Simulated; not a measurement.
Reactions of C3H9BS, SMILES `CBCSC`.

Isolated molecules relaxed with PBE0-D4/def2-TZVP; ΔE leaves out vibrations. CCSD(T)/CBS adds triple-zeta CCSD(T) − MP2 to the extrapolated MP2 energy (def2 sets, frozen cores). This one scheme is used for every species. DFT in def2-TZVPP. For Ga, Se outer-core shells are correlated without core-valence functions, which leaves a few kJ/mol of doubt a bond. Scalar relativity is left out up to krypton. One conformer a species, not always the lowest. Close contacts that the SMILES don't draw, and that count in the energies: S···B 2.15 Å in `CBCS`.

```
                                                      reaction  r2SCAN-D4 (kcal/mol)  CCSD(T)/CBS(def2) (kcal/mol)
             `CBCSC` + `CO[SiH](O)F` → `CBO[SiH](O)F` + `CCSC`                 -44.3                         -45.4
                              `CBCSC` + CH₃SH → `CBCS` + `CSC`                  -5.0                          -3.8
                    `CBCSC` + `O[SiH3]` → `CBC[SiH2]O` + CH₃SH                 -15.5                         -14.9
               `CBCSC` + `B[S][ZnH]` → `BSBC` + `CS[CH2][ZnH]`                  12.5                          12.3
                  `CBCSC` + `[GaH3]` → `CB[CH2][GaH2]` + CH₃SH                 -15.3                         -16.6
                            `CBCSC` + H₂Se → `CSC[SeH]` + `BC`                  13.9                          12.7
`CBCSC` + `C[O][Ga]([OH])[SH]` → `C[O][Ga]([SH])[O]C` + `CBCS`                   8.9                          10.4
        `CBCSC` + `C[CH](F)[ZnH]` → `CBC(C)F` + `CS[CH2][ZnH]`                  -4.3                          -4.5
         `CBCSC` + `N[Si]1(F)C=N1` → `CB[Si]1(N)C=N1` + `CSCF`                  51.9                          56.6
                           `CBCSC` + `CCCl` → `CBCl` + `CCCSC`                 -26.7                         -27.1
```

Largest T1 diagnostic: 0.018, for `CB[Si]1(N)C=N1`.

Wall times of runs on species here (3 to 15 atoms): PBE0-D4/def2-TZVPP single point (27 runs), 0.35 to 6.5 s each on 2 to 4 threads, plus one NVIDIA H100 GPU for one of the runs; PBE0-D4/def2-TZVP vibrational analysis (19 runs), 4.5 s to 4.7 min each on 2 to 4 threads. They ran on various AMD EPYC, Arm Neoverse and Intel Xeon processors (where recorded). Some hosts and some GPUs were shared, and the program was a development build.
